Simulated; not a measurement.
Reactions of C$_{2}$H$_{4}$SeSi (`C#C[Se][SiH3]`).

Isolated molecules relaxed with PBE0-D4/def2-TZVP; ΔE leaves out vibrations. CCSD(T)/CBS adds triple-zeta CCSD(T) − MP2 to the extrapolated MP2 energy (def2 sets, frozen cores). This one scheme is used for every species. Functionals use def2-TZVPP. def2 core potentials past Kr. For Br, Ge, Mg, Sb, Se outer-core shells are correlated without core-valence functions, which leaves a few kJ/mol of doubt a bond. Scalar relativity is left out up to krypton. One conformer a species, not always the lowest.

```tsv
reaction	CCSD(T)/CBS(def2) (kcal/mol)
`C#C[Se][SiH3]` + `N=C[O][AlH2]` → `[AlH2][Se][SiH3]` + `C#COC=N`	15.4
`C#C[Se][SiH3]` + `C=C1CC1F` → `C=C1CC1(F)[SiH3]` + `C#C[SeH]`	16.6
`C#C[Se][SiH3]` + `O[SiH](O)Br` → `O[SiH](Br)O[SiH3]` + `C#C[SeH]`	-9.5
`C#C[Se][SiH3]` + GeH₄ → `[SiH3][Se][GeH3]` + `C#C`	?
`C#C[Se][SiH3]` + `NC[SiH2][GeH3]` → `[SiH3][Se][GeH3]` + `C#C[SiH2]CN`	?
`C#C[Se][SiH3]` + `COB(Cl)Cl` → `C#C[Se]C` + `[SiH3]OB(Cl)Cl`	-19.6
`C#C[Se][SiH3]` + `O=CO` → `C#COC=O` + `[SiH3][SeH]`	20.7
`C#C[Se][SiH3]` + `[AlH3]` → `[AlH2][Se][SiH3]` + `C#C`	-42.5
`C#C[Se][SiH3]` + `[OH][SbH2]` → `C#C[O][SbH2]` + `[SiH3][SeH]`	9.3
`C#C[Se][SiH3]` + `C[O][Mg][OH]` → `C[O][Mg][O][SiH3]` + `C#C[SeH]`	?
```

Fill in the missing values. (Best estimate.)

Computed: `C#C[Se][SiH3]` + GeH₄ → `[SiH3][Se][GeH3]` + `C#C`: -24.3 kcal/mol; `C#C[Se][SiH3]` + `NC[SiH2][GeH3]` → `[SiH3][Se][GeH3]` + `C#C[SiH2]CN`: -30.1 kcal/mol; `C#C[Se][SiH3]` + `C[O][Mg][OH]` → `C[O][Mg][O][SiH3]` + `C#C[SeH]`: -14.3 kcal/mol.

Largest T1 diagnostic: 0.016, for `O=CO`.

Wall times of runs on species here (4 to 13 atoms): PBE0-D4/def2-TZVPP single point (25 runs), 0.35 to 4.5 s each; PBE0-D4/def2-TZVP vibrational analysis (21 runs), 6 s to 4.7 min each. They ran on 2 to 4 threads of various AMD EPYC, Arm Neoverse and Intel Xeon processors (where recorded). Some hosts were shared, so the times are rough. The program was a development build.
